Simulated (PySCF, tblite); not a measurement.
Isomers of C2H12FPSi3, one GFN2-xTB conformer each. Single-point energies are computed at PBE0/pcSseg-1 (PySCF, gas phase, no added dispersion term), electronic only.

```csv
SMILES,GFN2-xTB relative energy (kJ/mol)
CC[SiH2]P([SiH3])[SiH2]F,0.0
F[Si@]([SiH3])(P)CC[SiH3],100.9
C[Si@@H](P)[C@@H]([SiH3])[SiH2]F,76.9
```

Conformers: `[CH3:1][CH2:2][SiH2:3][P:4]([SiH3:5])[SiH2:6][F:7]` with C1–C2–Si3–P4 -179°, C2–Si3–P4–Si5 -172°, Si3–P4–Si6–F7 67°; `[F:1][Si@:2]([SiH3:3])([PH2:4])[CH2:5][CH2:6][SiH3:7]` with F1–Si2–P4–H 175° and 82°, F1–Si2–C5–C6 -63°, Si2–C5–C6–Si7 178°; `[CH3:1][Si@@H:2]([PH2:3])[C@@H:4]([SiH3:5])[SiH2:6][F:7]` with C1–Si2–P3–H -70° and -163°, C1–Si2–C4–Si5 -52°, Si2–C4–Si6–F7 -59°.

Q: What does PBE0/pcSseg-1 give for the same structures?

A: 
```tsv
SMILES	PBE0/pcSseg-1 E (Eh)	PBE0/pcSseg-1 (kJ/mol)	GFN2-xTB (kJ/mol)	point group
CC[SiH2]P([SiH3])[SiH2]F	-1392.42797	0.0	0.0	C1
C[Si@@H](P)[C@@H]([SiH3])[SiH2]F	-1392.42720	2.0	76.9	C1
F[Si@]([SiH3])(P)CC[SiH3]	-1392.40333	64.7	100.9	C1
```

Both levels put the same isomer lowest; measured from each level's own lowest isomer, the values differ by up to 74.9 kJ/mol (C[Si@@H](P)[C@@H]([SiH3])[SiH2]F: 76.9 against 2.0). As drawn, the highest has an Si–Si bond, which the lowest lacks. Neighbours about 10 kJ/mol apart or less (CC[SiH2]P([SiH3])[SiH2]F and C[Si@@H](P)[C@@H]([SiH3])[SiH2]F) can change places with a better method, another conformer or zero-point energy.

Q: Which frontier levels, dipoles and rotational constants go with these structures?

A: 
```csv
SMILES,"HOMO (eV, PBE0/pcSseg-1)",LUMO (eV),dipole (D),"A, B, C (MHz)"
CC[SiH2]P([SiH3])[SiH2]F,-7.26,-0.65,1.51,"1356, 796.9, 542.8"
C[Si@@H](P)[C@@H]([SiH3])[SiH2]F,-7.39,0.01,1.46,"1607, 723.4, 631.6"
F[Si@]([SiH3])(P)CC[SiH3],-7.55,-0.61,1.93,"1445, 583.5, 485.4"
```

Q: What happens when harmonic zero-point energies from GFN2-xTB frequencies are added?

A: 
| SMILES | ZPE (kJ/mol) | electronic (kJ/mol) | with ZPE (kJ/mol) |
| --- | --- | --- | --- |
| CC[SiH2]P([SiH3])[SiH2]F | 332.4 | 0.0 | 8.3 |
| C[Si@@H](P)[C@@H]([SiH3])[SiH2]F | 322.1 | 2.0 | 0.0 |
| F[Si@]([SiH3])(P)CC[SiH3] | 324.0 | 64.7 | 64.5 |

The zero-point energies span 10.3 kJ/mol. C[Si@@H](P)[C@@H]([SiH3])[SiH2]F becomes the lowest.

Wall-clock times with 19 atoms in the input: PBE0/pcSseg-1 NMR shielding in PySCF (3 runs), 69 to 87 s each. They ran on one thread of Arm Neoverse N1. The times give a sense of scale. The hosts were shared with other jobs.
